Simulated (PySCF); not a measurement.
Positional isomers: norbornane formyl+boryl. All species are isolated molecules in the gas phase. One relaxed conformer stands for each flexible species; it need not be the lowest. Strings in code marks are SMILES.

The HOMO from two functionals at the same geometries (PBE0-D4/def2-SVP), both in PySCF: PBE-D3(BJ)/def2-TZVP and B3LYP-D3(BJ)/def2-TZVP. B3LYP has the VWN-RPA correlation part, as in Gaussian. 

```tsv
species	PBE-D3(BJ)/def2-TZVP (eV)	B3LYP-D3(BJ)/def2-TZVP (eV)
`B[C@]1(C=O)[C@H]2CC[C@@H]1CC2`	-5.72	-7.02
`B[C@@]1(C=O)C[C@@H]2CC[C@H]1C2`	-5.71	-7.02
`O=C[C@H]1C[C@@]2(CC[C@H]1C2)B`	-5.92	-7.22
`[C@H]12CC[C@](CC2)(B)[C@H]1C=O`	-5.79	-7.12
`C1C[C@H]2C[C@@H]1[C@@H](B)[C@H]2C=O`	-5.77	-7.06
`B[C@@H]1[C@H]2CC[C@]1(C=O)CC2`	-5.70	-7.05
`C1[C@@H]2[C@@H](C[C@@]1(C=O)CC2)B`	-5.74	-7.08
`B[C@@H]1C[C@H]2C[C@@H]1[C@H](C=O)C2`	-5.83	-7.15
`B[C@@H]1C[C@H]2C[C@@H]1C[C@@H]2C=O`	-5.84	-7.17
`B[C@@H]1C[C@H]2CC[C@@H]1[C@H]2C=O`	-6.27	-7.46
```

Over these rows, drawn at random from the members with no instability flagged (it was tested for open shells, ions and some series alone), PBE minus B3LYP-D3(BJ): mean +1.31 eV, from +1.20 eV to +1.35 eV.
